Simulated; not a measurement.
Values are calculated unless marked as measured or tabulated.
All-electron atom: Co4+ in [Ar] 3d5.

Code: a radial shooting solver on a logarithmic mesh with Libxc functionals. Model: scalar-relativistic Kohn-Sham, LDA (Slater exchange, VWN5 correlation), spin-unpolarised, spherical densities, point nucleus.

Energy parts (hartree):
part                       energy
total                 -1386.44329
kinetic                1403.88327
electron-nucleus      -3272.10616
Hartree                 536.87786
exchange-correlation    -55.09826

Orbitals (lengths in bohr, moments of r in powers of bohr; <r^-3> diverges for s and p1/2):
orbital,occ.,eigenvalue (hartree),<r^4>,<r^-3>
1s,2,-280.7396,0.00004666,-
2s,2,-35.29945,0.01042,-
2p,6,-30.60582,0.007874,548.2
3s,2,-5.95832,0.7112,-
3p,6,-4.60408,0.9193,73.50
3d,5,-2.43519,1.924,7.436

The highest occupied level is 3d at -66.265 eV. For comparison, the ionisation energy in NIST's Atomic Spectra Database is 79.5 eV (semi-empirical). In exact Kohn-Sham theory the highest level is minus the ionisation energy, but local and semilocal functionals leave it too shallow, through self-interaction and a potential that decays too fast; potentials with the right tail come closer.

Beside tabulated values, note that spin-unpolarised runs miss the spin-polarisation part of the exchange energy of open shells.

The run behind this took 0.07 s on one thread (processor not recorded).
